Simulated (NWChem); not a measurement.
|  | SMILES | formula | geometry optimised at |
|---|---|---|---|
| A | [Al][Cl] | AlCl, singlet | PBE0/def2-SVP |
| B | C=C(F)I | C2H2FI | PBE0/def2-SVP |
| C | C=C(I)I | C2H2I2 | PBE0/def2-SVP |
| D | Br | HBr | PBE0/def2-SVP |

Q: Rank by lowest singlet excitation energy, lowest first, as NWChem gives it at CAM-B3LYP/def2-SVPD, TDA; def2 core potentials past Kr.

A: C (4.17 eV), B (4.70 eV), A (5.01 eV), D (6.67 eV)
